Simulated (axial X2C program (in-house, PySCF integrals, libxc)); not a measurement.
## What spin–orbit coupling does to SiAt⁻

Computed with an in-house all-electron X2C program for linear molecules (integrals from PySCF). Spin-free means the one-electron spin-free X2C Hamiltonian; two-component (2c) means X2C with spin–orbit coupling and atomic mean-field two-electron Coulomb and Gaunt terms, so the difference of the two also holds small scalar two-electron terms. Basis: At dyall-acv3z [13s15p11d6f1g], Si dyall-av3z [9s8p3d2f] (cores contracted in-house); Gaussian nuclei, density fitting, unrestricted open shells. Masses: At 209.987 u, Si 27.977 u.

Spin-free state: M_S = 1, Λ = 0 (beyond evenly filled blocks: π+α, π-α); fragments At- + Si.

| level | Re (Å) | ωe (cm⁻¹) | De (eV) | μ (D) |
| --- | --- | --- | --- | --- |
| PBE0 | 2.748 | 228.9 | 1.634 | -5.89 |
| HF | 2.872 | 182.6 | 0.908 | -4.85 |
| MP2 | 2.770 | 222.9 | 1.434 | n/a |
| CCSD | 2.791 | 214.4 | 1.360 | n/a |
| CCSD(T) | 2.787 | 217.6 | 1.424 | n/a |
| TPSSh | 2.765 | 222.6 | 1.628 | -5.91 |

Correlated methods: 12 electrons correlated (number of frozen shells: At 5 s, 4 p, 3 d, 1 f; Si 2 s, 1 p), 266 virtual spin orbitals or spinors in MP2, 89 natural virtuals in coupled cluster.

Dipoles are positive if Si is the positive end and refer to the centre of mass.

Two-component determinant lowest at the distance of the search:

Ω = 1 (⟨Sz⟩ = 1.00, ⟨Lz⟩ = 0.00 at HF); fragments At- + Si.

| level | Re (Å) | ωe (cm⁻¹) | De (eV) | μ (D) |
| --- | --- | --- | --- | --- |
| PBE0 | 2.775 | 219.9 | 1.652 | -6.08 |
| HF | 2.897 | 177.9 | 0.905 | -5.00 |
| MP2 | 2.793 | 216.4 | 1.459 | n/a |
| CCSD | 2.816 | 208.0 | 1.377 | n/a |
| CCSD(T) | 2.811 | 210.7 | 1.443 | n/a |
| TPSSh | 2.792 | 213.6 | 1.651 | -6.10 |

Task: From the two tables, how do the constants change at the CCSD(T) level (2c against spin-free)?

Result: At the CCSD(T) level Re rises by 0.024 Å and ωe drops by 6.9 cm⁻¹; De is not compared, since the atomic limits differ or miss part of their spin–orbit lowering.

The state is a single determinant with fixed occupations, the lowest that a limited PBE0 search found. Dissociation energies refer to the lowest single-determinant-based atoms at the same level and basis. Density functionals use the spin component along the axis (collinear). CCSD and (T) use frozen natural virtuals with an MP2 correction for the truncation; (T) itself is uncorrected, so its De runs slightly low. The 2c atoms are single determinants rather than J levels; their spin–orbit lowering is only partly caught, and De is too large by that part. This holds for PBE0, MP2, CCSD, CCSD(T), TPSSh. PBE0 can misorder states that lie within some tenths of an eV, so this need not be the ground state of the molecule. The nearest other spin-free determinant of the search, M_S = 0, Λ = 2, lies 0.76 eV up at the distance of the search. Without a current term, density functionals place determinants with orbital angular momentum somewhat too high. With several unpaired electrons one determinant need not be a pure state. Open-shell Ω = 0 determinants with evenly filled partner blocks cannot be reached by this program, so the Ω shown need not be the lowest component. This is the Ω = 1 component of a π² triplet; the 0⁺ component is not one determinant and can lie lowest. The highest occupied level of some functionals is positive through self-interaction error; at Hartree–Fock it is bound. With the outer-core shells frozen, correlated bond lengths of heavy atoms tend to come out a few hundredths of an ångström too long. Hartree–Fock gets electron affinities wrong, so its lowest charge split need not be the true one.

Cost: 10 timed runs behind this (inputs of 2 atoms) took 6.7 to 41 s of wall time each (median 13 s), on one thread (processor not recorded).
